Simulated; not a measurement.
# Telling isomers of C2AlO apart by their spectra

These gas-phase data were calculated for one isomer of C2AlO at BLYP-D3(BJ)/def2-SVP (harmonic, unscaled wavenumbers; equilibrium rotational constants with average atomic masses):

* rotational constants: 124.3, 2.601, 2.548 GHz
* all wavenumbers above 1500 cm⁻¹: 2048
* dipole moment: 3.35 D (PBE0/def2-TZVPD)

Candidates:

(1) `O=C=[C][Al]`, a doublet
(2) `[C]#C[O][Al]`, a doublet

Question: Which structure fits?

Answer: Candidate (1). The band at 2048 cm⁻¹ lies where the C=C=X stretch is expected; (2) has no mode between 1950 and 2350 cm⁻¹.

The same quantities for all candidates:

```
     rotational constants (GHz)  wavenumbers above 1500 cm⁻¹  dipole (D)  E above the lowest, BLYP-D3(BJ)/def2-SVP (kcal/mol)
(1)         124.3, 2.601, 2.548                         2048        3.35                                                  0.0
(2)          1042, 2.749, 2.742                         1830        5.94                                                 36.5
```

Harmonic stretches to hydrogen usually lie a few per cent above observed fundamentals. Open shells are spin-unrestricted. Programs: an electronic-structure code.

Run times: 6 timed runs behind this (inputs of 4 atoms) needed 21 to 58 s of wall time each (median 28 s), on one thread of Arm Neoverse V1. Launch command: `dft run input.yaml --threads 1 --pin off --max-ram 2610MiB --events-out events.jsonl --progress --plain --runs-dir runs`. The hosts were shared, and the program was a development build.
